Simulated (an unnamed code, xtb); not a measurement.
Two isomers of C4H5BBrN

We compare X, `Bn1cccc1Br`, a singlet, with Y, `Bn1ccc(Br)c1`, a singlet. Both are isolated molecules in the gas phase, relaxed with r2SCAN-D4/def2-SVP; the shapes shown needn't be the lowest conformers.

X (Å):

```yaml
atoms:
  - { symbol: C, position_ang: [-0.4588, 1.1660, -0.3740] }
  - { symbol: C, position_ang: [0.6806, 0.4573, -0.1165] }
  - { symbol: C, position_ang: [0.3598, -0.9396, -0.2314] }
  - { symbol: C, position_ang: [-0.9687, -1.0145, -0.5557] }
  - { symbol: B, position_ang: [-2.8409, 0.6785, -0.9648] }
  - { symbol: Br, position_ang: [-1.9903, -2.5494, -0.8441] }
  - { symbol: N, position_ang: [-1.5089, 0.2748, -0.6524] }
  - { symbol: H, position_ang: [-3.0587, 1.8617, -0.9862] }
  - { symbol: H, position_ang: [-3.6751, -0.1529, -1.1892] }
  - { symbol: H, position_ang: [-0.6521, 2.2365, -0.3924] }
  - { symbol: H, position_ang: [1.6553, 0.8759, 0.1310] }
  - { symbol: H, position_ang: [1.0281, -1.7873, -0.0919] }
```

Y (Å):

```xyz
12

C    -1.9763   -0.4502   -0.3189
C    -1.1695   -1.5497   -0.4218
C     0.1581   -1.0547   -0.6701
C     0.1159    0.3138   -0.7097
B    -1.6934    2.0442   -0.4538
Br    1.6832   -2.1161   -0.8995
N    -1.2080    0.7056   -0.4924
H    -2.8683    2.2129   -0.2548
H    -0.9085    2.9406   -0.6213
H    -3.0460   -0.3663   -0.1354
H    -1.4633   -2.5940   -0.3348
H     0.8998    1.0498   -0.8715
```

Energies in hartree; the thermal terms are from GFN2-xTB frequencies at re-optimised GFN2-xTB minima (ideal gas, soft modes damped towards free rotors, one conformer each, 298.15 K, 1 atm) and include the zero-point energy:

|  | X | Y |
| --- | --- | --- |
| E, CCSD(T)/def2-SVP | −2806.517565 | −2806.520769 |
| E, MP2/def2-SVP | −2806.441371 | −2806.444268 |
| E, MP2/def2-TZVPP | −2807.225338 | −2807.227960 |
| zero-point energy | 0.082177 | 0.082124 |
| H(298 K) − E | 0.089744 | 0.089734 |
| G(298 K) − E | 0.050575 | 0.050422 |

Correct the CCSD(T) difference for the basis set by the MP2 change, then work out ΔE, ΔE₀, ΔH and ΔG for X → Y in kcal/mol (1 Eh = 627.51 kcal/mol) and the equilibrium ratio [Y]/[X].

1. Differences Y − X: CCSD(T) −0.003204, MP2 in the small set −0.002897, MP2 in the large set −0.002622 Eh.
2. ΔE = −0.003204 + (−0.002622 − (−0.002897)) = −0.002929 Eh = −1.84 kcal/mol.
3. ΔE₀ = ΔE + ΔZPE = −0.002929 + (−0.000053) Eh = −1.87 kcal/mol.
4. ΔH = ΔE + (−0.000010) Eh = −1.84 kcal/mol.
5. ΔG = ΔE + (−0.000153) Eh = −1.93 kcal/mol, so ΔS = (ΔH − ΔG)/T = +1.3 J/(mol K).
6. kT = 0.9442 mEh, so K = [Y]/[X] = exp(−ΔG/kT) = exp(+3.26) ≈ 26.

Structure Y is favoured at this temperature. An error of 1 kcal/mol in ΔG would change K by a factor of 5.4. Mirror images and further conformers aren't counted.

As drawn, both hold the same kinds of bond in the same numbers.

Other levels gave ΔE = −0.8 (GFN2-xTB); −1.4 (HF/STO-3G, GFN2-xTB geometries); −1.8 (r2SCAN-D4/def2-SVP//GFN2-xTB); −1.7 (r2SCAN-D4/def2-SVP); −3.1 (HF/def2-SVP); −1.8 (MP2/def2-SVP); −2.0 (CCSD(T)/def2-SVP) kcal/mol. The correlated steps freeze 15 core orbitals; the filled d shell of Br is correlated, in a basis made for valence electrons. Programs: unnamed code, xtb 6.7.1.

Wall times with 12 atoms in the input: unnamed code (10 runs), 0.95 to 85 s each. They ran on 2 threads of Intel Xeon at 2.5 GHz (Skylake/Cascade Lake). The times give a sense of scale. The hosts were shared, so the times are rough. The unnamed code was a development build.
